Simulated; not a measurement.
Mt, configuration [Hg] 5f14 6p4 6d7 7s2 7d2 (a chosen configuration; the ground configuration is not known). Method: Dirac Kohn-Sham, BLYP, spin-unpolarised, spherical densities, finite nucleus; open shells fill j = l - 1/2 first; Fermi nuclear charge, rms radius 6.02 fm (estimated from 0.836 A^(1/3) + 0.57 fm); computed with a radial shooting solver on a logarithmic mesh with Libxc functionals.

Normalised radial functions P(r) = r R(r) (large component), r in bohr:

```
   r/bohr * 5f5/2, o 5f7/2 (the largest magnitude, 1.21, reaches the edge; | marks zero, & curves that meet)
0.0007769                             &
 0.001096                             &
 0.001546                             &
  0.00218                             &
 0.003076                             &
 0.004339                             &
  0.00612                             &
 0.008633                             &
  0.01218                             &
  0.01718                             &
  0.02423                             &
  0.03418                             |&
  0.04821                             | &
    0.068                             |   &
  0.09592                             |       o*
   0.1353                             |             &
   0.1909                             |               &
   0.2692                             |      *o
   0.3798                  * o        |
   0.5357   *o                        |
   0.7556  &                          |
    1.066           o*                |
    1.503                     o*      |
    2.121                           & |
    2.992                             &
     4.22                             &
    5.952                             &
    8.396                             &
    11.84                             &
    16.71                             &
    23.57                             &
```

5f5/2: eigenvalue -68.957 eV, 1 radial node at r = 0.313 bohr, <r> = 0.763 bohr, 90 % of the charge inside 1.16 bohr. 5f7/2: eigenvalue -63.996 eV, 1 radial node at r = 0.319 bohr, <r> = 0.782 bohr, 90 % of the charge inside 1.19 bohr.

The calculation behind this took 0.31 s of wall time on one thread (processor not recorded).
